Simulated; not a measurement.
Reaction (formal exchange of groups at a C–N bond): `CC(C)[NH][InH][Cl]` + `[NH2][GeH]` → `C[CH](C)[Ge][NH2]` + `[NH2][InH][Cl]`

Isolated molecules relaxed with PBE0-D4/def2-TZVP; ΔE leaves out vibrations. CBS: MP2 limit from def2 TZ/QZ plus the TZ coupled-cluster correction, frozen cores. DFT in def2-TZVPP. B3LYP here is the variant with VWN-RPA as its local correlation; programs differ in this. Elements past krypton have def2 core potentials. For Ge, In outer-core shells are correlated without core-valence functions, which leaves a few kJ/mol of doubt a bond. Scalar relativity is left out up to krypton. One conformer a species, not always the lowest.

```csv
level,ΔE (kJ/mol),difference from CCSD(T)/CBS
PBE-D4,-37.4,1.1
r2SCAN-D4,-36.5,2.0
PBE0-D4,-36.9,1.6
B3LYP-D4,-36.4,2.1
ωB97X-V,-33.1,5.4
ωB97M-V,-35.7,2.8
B2PLYP,-36.8,1.7
PBE,-36.6,1.9
r2SCAN,-36.6,1.9
PBE0,-36.3,2.2
B3LYP,-35.0,3.5
HF/def2-TZVPP,-29.1,9.4
MP2/def2-TZVPP,-42.5,-4.0
SCS-MP2/def2-TZVPP,-38.3,0.2
CCSD/def2-TZVPP,-36.1,2.4
CCSD(T)/def2-TZVPP,-36.6,1.9
HF/def2-QZVPP,-28.4,10.1
MP2/def2-QZVPP,-43.4,-4.9
SCS-MP2/def2-QZVPP,-39.0,-0.5
HF/CBS(def2),-28.3,10.2
MP2/CBS(def2),-44.4,-5.9
CCSD/CBS(def2),-38.1,0.4
CCSD(T)/CBS,-38.5,0
```

Largest T1 diagnostic among the species: 0.015.

In def2-TZVPP, CCSD(T) changes the Hartree–Fock value by −7.4 kJ/mol (the triples alone add −0.4 kJ/mol) and MP2 changes it by −13.4 kJ/mol.

CCSD(T)/CBS has its own doubt, a few kJ/mol and more with outer-core shells, so smaller differences from it don't rank the levels.

Wall-clock times of runs on species here (5 to 15 atoms): PBE-D4/def2-TZVPP single point (4 runs), 1.1 to 7 s each on 2 to 8 threads, plus one NVIDIA H100 GPU for one of the runs; PBE0-D4/def2-TZVP vibrational analysis (3 runs), 20 s to 3.2 min each on 2 to 8 threads. They ran on AMD EPYC 7R13 or Arm Neoverse V1 (where recorded). Some hosts and some GPUs were shared, so the times are rough. The program was a development build.
